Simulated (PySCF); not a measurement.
**Unknown compound**

An unknown has the formula C7H9BrO. Its calculated NMR data are:

¹H NMR (400 MHz, computed): δ 5.88 (m, 1H), 5.57 (m, 1H), 5.46 (m, 1H), 1.65 (m, 1H), 1.62 (m, 1H), 1.56 (s, 3H), 1.13 (m, 1H).

¹³C{¹H} NMR (computed): δ 192.1, 142.8, 125.3, 42.5, 39.5, 29.0, 25.2.

Level of theory: σ from GIAO-PBE0/pcSseg-1, structure optimised with PBE0-D3(BJ)/def2-SVP, in PySCF (isolated molecule, a single conformation, rapidly exchanging positions averaged, non-relativistic).

Chemical shifts δ = σref − σ; TMS for ¹H and ¹³C, all at this level.

What is the structure?

## Answers


- The formula gives 3 degrees of unsaturation (1 ring in the answer).
- 7 carbon signals for 7 carbons: no two carbons are equivalent.
- Carbon types of the structure: 2 × C, 2 × CH, 2 × CH2, 1 × CH3, which accounts for all hydrogens.
- δC 192.1: carbonyl carbon.
- δC 142.8: alkene CH; an sp2 carbon of a C=C bond.
- δC 125.3: terminal =CH2 carbon; as expected for a trigonal carbon in a double bond.
- δC 42.5, 39.5, 29.0: three-membered-ring carbon.
- δC 25.2: methyl carbon; saturated and bonded to C and H only.
- δH 5.88: hydrogen on an alkene CH; olefinic region.
- δH 5.57, 5.46: hydrogen on a terminal =CH2 carbon; a vinylic proton, deshielded by the sp2 carbon and the C=C anisotropy.

Structure: `C=C[C@@H]1C[C@]1(C)C(=O)Br`.

The data come from this structure; uniqueness wasn't tested.

Spin–orbit coupling is missing: it shields a carbon bonded to bromine, so the measured shift of such a carbon is lower than the computed one. Shifts are as computed. Against solution values, carbons near 30 ppm lie about +2 ppm off and those near 130 ppm about +5 ppm; carbons on Br a further +13 ppm. Of 1313 compounds with measured shifts, 239 miss one by over three times the rms of a fit or turn the order of signals round; such compounds aren't used in these exercises. No couplings were computed; multiplicities are counted from neighbouring protons, with m where these are inequivalent, close in shift, in a saturated or five-membered ring or joined by F or P, and br s for small geminal =CH2 splittings.

Timing: the PBE0/pcSseg-1 NMR shielding run behind this (18 atoms in its input) took 47 s (wall time) on one thread of Arm Neoverse V2, with a peak memory of 1.1 GiB. The host was shared with other jobs, which can slow a run.
